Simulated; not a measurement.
Pb, 82 electrons, occupied as [Hg] 6p2 (the NIST ground configuration).

Calculated with a radial shooting solver on a logarithmic mesh with Libxc functionals: scalar-relativistic Kohn-Sham, PBEsol, spin-unpolarised, spherical densities, point nucleus.

Energy parts (hartree):
part                       energy
total                 -20876.3198
kinetic                23602.5847
electron-nucleus      -52137.3563
Hartree                 8039.2645
exchange-correlation    -380.8127

Orbitals (lengths in bohr, moments of r in powers of bohr; <r^-3> diverges for s and p1/2; r(90%) holds 90 % of the orbital's charge):
orbital  occ.  eigenvalue (hartree)  r(90%)  <r^-3>       <r^4>      <r>
1s          2             -3237.921  0.0294       -   3.532e-07  0.01605
2s          2             -579.1454   0.105       -  0.00005100  0.06760
2p          6             -496.7392   0.100   29560  0.00004237  0.06144
3s          2             -139.0180   0.256       -    0.001830   0.1746
3p          6             -115.3964   0.264    6856    0.002044   0.1765
3d         10             -91.31829   0.248   832.4    0.001569   0.1600
4s          2             -31.46054   0.551       -     0.03998   0.3843
4p          6             -23.72061   0.594    1687     0.05380   0.4101
4d         10             -14.76992   0.642   181.0     0.07235   0.4311
4f         14              -4.88536   0.721   36.71      0.1191   0.4539
5s          2              -5.29888    1.21       -      0.9570   0.8531
5p          6              -3.15354    1.41   314.2       1.728   0.9769
5d         10              -0.77767    1.98   21.18       6.951    1.306
6s          2              -0.44451    3.40       -       58.09    2.308
6p          2              -0.12923    5.15   20.00       308.9    3.352

The highest occupied level is 6p at -3.517 eV. For comparison, the ionisation energy in NIST's Atomic Spectra Database is 7.417 eV (measured). In exact Kohn-Sham theory the highest level is minus the ionisation energy, but local and semilocal functionals leave it too shallow, through self-interaction and a potential that decays too fast; potentials with the right tail come closer. The density falls to 0.001 e/bohr^3 at r = 4.75 bohr. Summed over all electrons, <r^2> = 74.06 bohr^2, which gives a Langevin (diamagnetic) susceptibility term of -58.7 x 10^-6 cm^3/mol.

Beside tabulated values, note that spin-unpolarised runs miss the spin-polarisation part of the exchange energy of open shells, and scalar-relativistic runs lack spin-orbit coupling.

Time and hardware: the run behind this took 0.22 s of wall time on one thread (processor not recorded).
